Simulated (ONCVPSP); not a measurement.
# Which change was made? (Rn, ONCV)

radon (Rn), optimised norm-conserving Vanderbilt (ONCV), made with ONCVPSP 4.0.1 (LDA (Perdew-Zunger), scalar-relativistic). Core [Xe] 4f14 5d10, reference 6s2 6p4 (charge +2). Waves: 6s: rc 1.50 bohr, ncon 4, nbas 9, qcut 3.4 1/bohr, 1 projector; 6p: rc 1.60 bohr, ncon 3, nbas 6, qcut 4.2 1/bohr, 2 projectors, debl 2.4 Ha. Local part: polynomial inside 1.20 bohr (lpopt 5, dvloc0 2 Ha). Core correction: none.

Cutoffs, loose and tight: the cutoffs (Ha) at which the residual kinetic energy of the hardest occupied pseudo-wave falls to 1 and 0.1 mHa per electron. They do not see the model core or the augmentation charge, which bear on the density cutoff. Test errors are all-electron minus pseudo excitation energies from the reference, over the configurations 6s2 6p6; 6s2 6p5; 6s2 6p3; 6s1 6p6; variants that change the core or the reference have their own tests.

The base gives: outcome: generated; cutoff, loose: 41 Ha; cutoff, tight: 84 Ha; bound ghosts: s; GHOST(+) flags above zero: p; largest test error (meV): +45.

Question: After one change the result is: outcome: failed: optimize: ERROR ps0norm > uunorm, code will stop. Which change was it?
A. p: qcut 6.3
B. s: nproj 2
C. all radii scaled by about 0.83 (s 1.24, p 1.34 bohr); local potential polynomial inside 1.00 bohr (lpopt 5, dvloc0 2 Ha)
D. s: rc 1.9

Answer: C. The others give: p: qcut 6.3 → outcome: failed: ERROR pspot: first pseudo wave function has node, program will stop | s: nproj 2 → outcome: generated, projector energies reset by the program; cutoff, loose: 41 Ha; cutoff, tight: 84 Ha; bound ghosts: s; GHOST(+) flags above zero: p; largest test error (meV): +43 | s: rc 1.9 → outcome: generated; cutoff, loose: 47 Ha; cutoff, tight: 84 Ha; bound ghosts: s; GHOST(+) flags above zero: p; largest test error (meV): +46.

Timing: 5 timed runs behind this (2 unconverged or failed) lasted 0.31 to 3.3 s of wall time each (median 2.7 s), on one thread (processor not recorded).
